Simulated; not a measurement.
Task: Species: Np69+. Configuration: [Ar] 3d6. All-electron calculation, Dirac Kohn-Sham, PBE, spin-unpolarised, spherical densities, finite nucleus; open shells fill j = l - 1/2 first; Fermi nuclear charge, rms radius 5.7436 fm. Program: a radial shooting solver on a logarithmic mesh with Libxc functionals.

Spin-orbit splittings of the eigenvalues, e(l+1/2) - e(l-1/2), with zeta = 2 splitting/(2l+1) and mean radii in bohr:

shell  occ.  splitting (eV)  zeta (eV)  <r> j=l-1/2  <r> j=l+1/2
2p        6            4076       2717      0.04473      0.05496
3p        6            1027      684.4       0.1307       0.1471
3d        6           215.4      86.15       0.1258       0.1306
4p        0               ?          ?       0.2636       0.2859

Estimate the 4p splitting.

Result: 381.9 eV (zeta = 254.6 eV).

Time and hardware: the calculation behind this took 0.08 s on one thread (processor not recorded).
